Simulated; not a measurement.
Reactions of AlClH₂ (`[AlH2][Cl]`).

Calculated with an electronic-structure code (gas phase, PBE0-D4/def2-TZVP geometries, no zero-point term in ΔE). CCSD(T)/CBS adds triple-zeta CCSD(T) − MP2 to the extrapolated MP2 energy (def2 sets, frozen cores). This one scheme is used for every species. DFT in def2-TZVPP. Each species was taken in one conformer, which may not be the lowest.

```csv
reaction,r2SCAN-D4 (kJ/mol),MP2/CBS(def2) (kJ/mol),ωB97M-V (kJ/mol)
`[AlH2][Cl]` + `F[SiH2]OBS` → `SB[O][AlH][Cl]` + `F[SiH3]`,-40,-40,-36
`[AlH2][Cl]` + `CC(O)O[SiH3]` → `CC(O)[O][AlH2]` + `[SiH3]Cl`,16,17,16
`[AlH2][Cl]` + `CC(Cl)=C(O)O` → `[Cl][AlH][Cl]` + `CC=C(O)O`,-233,-235,-230
`[AlH2][Cl]` + `C=C[SiH2]S` → `C=C[SiH2][S][AlH2]` + HCl,41,39,43
`[AlH2][Cl]` + `OBN[SiH3]` → `[SiH3][AlH][Cl]` + `NBO`,31,48,43
`[AlH2][Cl]` + `COC(C)(C)C` → `CC(C)(C)[O][AlH2]` + `CCl`,8,4,7
`[AlH2][Cl]` + `C#CSC` → `CSC#[C][AlH2]` + HCl,88,95,95
`[AlH2][Cl]` + `CCO[Si](C)(F)F` → `C[Si](F)(F)[O][AlH2]` + `CCCl`,-20,-28,-19
`[AlH2][Cl]` + CH₃SH → `C[S][AlH2]` + HCl,53,54,56
`[AlH2][Cl]` + `N#C[SiH2]P` → `P[SiH2][AlH][Cl]` + `C#N`,24,34,34
```

Task: Give the CCSD(T)/CBS values in the same order. (Estimate.)

Result: the program gave: -38, 18, -232, 40, 39, 6, 93, -24, 53, 26 kJ/mol.

Largest T1 diagnostic: 0.014, for `N#C[SiH2]P`.

Wall times of runs on species here: PBE0-D4/def2-TZVP vibrational analysis (21 runs), 1.5 s to 3.6 min each. They ran on 2 to 4 threads of various AMD EPYC, Arm Neoverse and Intel Xeon processors (where recorded). Some shared hosts; development build.
